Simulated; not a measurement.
Harmonic frequencies (cm⁻¹) at PBE0-D4/def2-TZVP from the program: 180, 241, 303, 534, 615, 815, 819, 932, 2316.

Which molecule is it?
A. `CS[Si](F)(F)F`
B. `F[SiH](Cl)Cl`
C. `F[Si]([SiH3])(Cl)Cl`
D. `F[SiH2]O[SiH3]`

B.

Wall times of runs on species here: PBE0-D4/def2-TZVP vibrational analysis (4 runs), 53 s to 2.6 min each. They ran on 2 to 4 threads of Arm Neoverse V1 (where recorded). Some shared hosts; development build.
